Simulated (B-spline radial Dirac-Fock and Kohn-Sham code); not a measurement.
**Scattering functions of Db⁵⁹⁺**

System: dubnium as Db⁵⁹⁺, configuration [Kr] 4d10 (predicted ground configuration).

Input file task.json (cfg lists n, l and occupation; rrms is the nuclear radius in fm):

```json
{"items": [{
  "Z": 105,
  "q": 59,
  "cfg": [[1, 0, 2], [2, 0, 2], [2, 1, 6], [3, 0, 2], [3, 1, 6], [3, 2, 10], [4, 0, 2], [4, 1, 6], [4, 2, 10]],
  "A": 268,
  "rrms": 5.9599,
  "do": ["scatter"],
  "s": [0.0, 0.09, 0.11, 0.13, 0.16, 0.2, 0.24, 0.29, 0.35, 0.43, 0.52, 0.63, 0.76, 0.92, 1.12, 1.36, 1.65, 2.0, 2.42, 2.94, 3.57, 4.32, 5.24],
  "pz": [0, 0.1, 0.14, 0.2, 0.29, 0.42, 0.6, 0.86, 1.2, 1.8, 2.5, 3.6, 5.2, 7.4, 11.0, 15.0, 22.0, 31.0, 44.0, 63.0, 91.0],
  "hv_scatter": [5000, 10000, 17479.3, 20000, 30000, 100000, 500000, 1000000]
}]}
```

Run with: `python xray_run.py task.json out`

Model: relativistic Hartree-Fock (Dirac-Fock) wave functions, averaged over the configuration. Program: a radial B-spline solver. f₀ is the Fourier transform of the spherical electron density, S the Waller-Hartree incoherent function, and s = sin θ/λ.

| s (Å⁻¹) | f₀ | S |
| --- | --- | --- |
| 0 | 46.000 | 0.000 |
| 0.09 | 45.898 | 0.084 |
| 0.11 | 45.848 | 0.125 |
| 0.13 | 45.788 | 0.175 |
| 0.16 | 45.680 | 0.264 |
| 0.2 | 45.502 | 0.410 |
| 0.24 | 45.285 | 0.587 |
| 0.29 | 44.962 | 0.848 |
| 0.35 | 44.500 | 1.219 |
| 0.43 | 43.765 | 1.801 |
| 0.52 | 42.789 | 2.559 |
| 0.63 | 41.408 | 3.605 |
| 0.76 | 39.559 | 4.957 |
| 0.92 | 37.054 | 6.715 |
| 1.12 | 33.749 | 8.932 |
| 1.36 | 29.821 | 11.491 |
| 1.65 | 25.522 | 14.364 |
| 2 | 21.350 | 17.543 |
| 2.42 | 17.848 | 20.993 |
| 2.94 | 15.107 | 24.619 |
| 3.57 | 12.805 | 27.983 |
| 4.32 | 10.409 | 30.902 |
| 5.24 | 7.923 | 33.602 |

f₀ starts at the number of electrons, 46, and has fallen to half at s ≈ 1.86 Å⁻¹. The sum of ⟨r²⟩ over the electrons is 1.705 bohr².

Values without a named source are computed, but for edge energies of neutral atoms, which are taken from tables.
